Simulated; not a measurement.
Atom: lead atom, Pb (charge 0, triplet).

Property: ionisation energy (to the doublet state of charge +1; each state is the SCF solution reached for its spin), in eV. Conventions: valence correlation only, UHF/UKS for unpaired electrons, spin-orbit terms neglected. Frozen are the shells of the preceding noble gas and the d and f shells that filled before the atom's block. Elements after Kr use the def2 effective core potentials (scalar-relativistic). Basis-set limits of correlation are two-point, X^-3; Hartree-Fock from the larger set.

```csv
level,program,ionisation energy (eV)
HF/def2-TZVPPD,unnamed code,?
SVWN5/def2-TZVPD,unnamed code,?
r2SCAN/def2-TZVPD,unnamed code,?
PBE0/def2-TZVPD,unnamed code,7.01
wB97X-V/def2-TZVPD,unnamed code,?
B2PLYP/def2-TZVPD,unnamed code,6.88
MP2/def2-TZVPPD,unnamed code,?
RI-MP2/def2-QZVPPD,unnamed code,6.85
SCS-MP2/def2-QZVPPD,unnamed code,6.78
CCSD/def2-SVPD,unnamed code,6.80
CCSD/def2-TZVPPD,unnamed code,6.86
CCSD/def2-QZVPPD,unnamed code,6.88
"CCSD/CBS(def2-TZVPPD,def2-QZVPPD)",unnamed code,6.89
CCSD(T)/def2-SVPD,unnamed code,6.81
"CCSD(T)/CBS(def2-TZVPPD,def2-QZVPPD)",unnamed code,6.92
```

Q: Some entries are withheld; supply them.

A: 
- HF/def2-TZVPPD, ionisation energy (eV): 6.57
- SVWN5/def2-TZVPD, ionisation energy (eV): 7.16
- r2SCAN/def2-TZVPD, ionisation energy (eV): 7.09
- wB97X-V/def2-TZVPD, ionisation energy (eV): 6.84
- MP2/def2-TZVPPD, ionisation energy (eV): 6.82

The program is a code for electronic structure.
